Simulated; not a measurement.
`BB[SiH3]` + `C/N=C/O` → `BN=CO` + `CB[SiH3]` at 700 K and 1 bar (formal exchange of groups at a B–B bond).

Isolated molecules relaxed with PBE0-D4/def2-TZVP; ΔE leaves out vibrations. CCSD(T)/CBS adds triple-zeta CCSD(T) − MP2 to the extrapolated MP2 energy (def2 sets, frozen cores). One conformer a species, not always the lowest.

| species | CCSD(T)/CBS energy (Eh) | H − E (kJ/mol) | S (J/(mol·K)) |
| --- | --- | --- | --- |
| `BB[SiH3]` | -342.20223 | 214.0 | 417.5 |
| `C/N=C/O` | -208.96897 | 250.2 | 366.5 |
| `BN=CO` | -195.12883 | 206.0 | 368.9 |
| `CB[SiH3]` | -356.10570 | 258.6 | 419.3 |

H − E and S are ideal-gas, rigid-rotor, harmonic terms from PBE0-D4/def2-TZVP, for one conformer and one mirror image of each species. 1 Eh = 2625.50 kJ/mol, R = 8.31446 J/(mol·K).

Problem. By hand: ΔE, ΔH, ΔS and ΔG.

Solution. ΔE = (-195.12883) + (-356.10570) − (-342.20223) − (-208.96897) = -0.06333 Eh = -166.3 kJ/mol. Δ(H − E) = 206.0 + 258.6 − 214.0 − 250.2 = 0.4, so ΔH = -165.9 kJ/mol. ΔS = 368.9 + 419.3 − 417.5 − 366.5 = 4.2 J/(mol·K). ΔG = -165.9 − 700 × (4.2)/1000 = -168.8 kJ/mol.

Problem. By hand: the equilibrium constant, and the temperature at which ΔG would vanish if ΔH and ΔS stayed fixed.

Solution. log₁₀ K = −ΔG/(RT ln 10) = 12.6. ΔH and −TΔS have one sign here, so there is no such temperature. One of them is within its doubt of zero, so this could turn.

The number of gas molecules stays the same, so ΔS is small and ΔH decides. A doubt of 5 kJ/mol in ΔE shifts log₁₀ K by 0.4 here. Other conformers and mirror images would add mixing entropy, several J/(mol·K) or more a flexible species. Modes under 60 cm⁻¹, often nearly free rotors, make the harmonic entropy too high. These are equilibria of isolated gas molecules and say nothing of rates. Largest T1 diagnostic: 0.015 (customary marks: 0.02 for closed shells, 0.045 for open ones).

Wall times of runs on species here (8 to 10 atoms): PBE0-D4/def2-TZVP relaxation (4 runs), 11 to 36 s each; PBE0-D4/def2-TZVP vibrational analysis (4 runs), 47 s to 2 min each. They ran on 2 threads of various Arm Neoverse and Intel Xeon processors (where recorded). Some hosts were shared, so the times are rough. The program was a development build.
